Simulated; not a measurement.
A geometry optimisation was started from the structure below. H8O3Si3 (intended: SMILES O[SiH2]O[SiH2]O[SiH3]), flat 2D drawing taken as the geometry.

```xyz
14

O     -3.4329    -1.1565     0.0000
Si    -2.3597     0.1879     0.0000
O     -1.2866     1.5324     0.0000
Si     0.4143     1.2752     0.0000
O      2.1152     1.0181     0.0000
Si     2.7429    -0.5835     0.0000
H     -3.0715    -2.0785     0.0000
H     -1.2088    -0.7307     0.0000
H     -3.5089     1.1052     0.0000
H      0.6346     2.7324     0.0000
H      0.1940    -0.1819     0.0000
H      4.1134    -0.0463     0.0000
H      1.3741    -1.1200     0.0000
H      3.2801    -1.9540     0.0000
```
Charge 0, spin multiplicity 1.

Level of theory: PBE0/def2-TZVP, restricted.

Convergence was not reached. Cause: geometry relaxation did not converge after 150 steps: max|allowed force component| = 2.44e-2 eV/Å (threshold 4.0e-3). Raise `relax.max_steps` over both its present limit and 150, loosen `relax.f_tol`, or start from a geometry closer to equilibrium. Where ….

It made 150 energy evaluations.

Keys are those of the program.
